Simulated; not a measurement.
Consider the formal exchange of groups at a B–N bond: `C=NB(F)[SiH3]` + `CC1C=N1` → `CB(F)[SiH3]` + `C=NC1C=N1`.

Calculated with an electronic-structure code (gas phase, PBE0-D4/def2-TZVP geometries, no zero-point term in ΔE). CCSD(T)/CBS adds triple-zeta CCSD(T) − MP2 to the extrapolated MP2 energy (def2 sets, frozen cores). DFT in def2-TZVPP. One conformer a species, not always the lowest.

```
             level  ΔE (kcal/mol)  difference from CCSD(T)/CBS
           ωB97X-V           18.8                         -0.5
               PBE           20.6                          1.3
            r2SCAN           20.2                          0.9
     HF/def2-TZVPP           19.7                          0.4
   CCSD/def2-TZVPP           19.3                          0.0
CCSD(T)/def2-TZVPP           19.1                         -0.2
     HF/def2-QZVPP           19.7                          0.4
    MP2/def2-QZVPP           19.6                          0.3
SCS-MP2/def2-QZVPP           19.8                          0.5
      HF/CBS(def2)           19.7                          0.4
       CCSD(T)/CBS           19.3                            0
```

Largest T1 diagnostic among the species: 0.015.

CCSD(T)/CBS has its own doubt, a few kJ/mol and more with outer-core shells, so smaller differences from it don't rank the levels.

Wall times of runs on species here (9 to 10 atoms): PBE0-D4/def2-TZVPP single point (4 runs), 2.6 to 3.4 s each on 2 to 4 threads; PBE0-D4/def2-TZVP vibrational analysis (3 runs), 97 s to 2.4 min each on 2 threads. They ran on Arm Neoverse V1 or Arm Neoverse V2 (where recorded). Some hosts were shared, so the times are rough. The program was a development build.
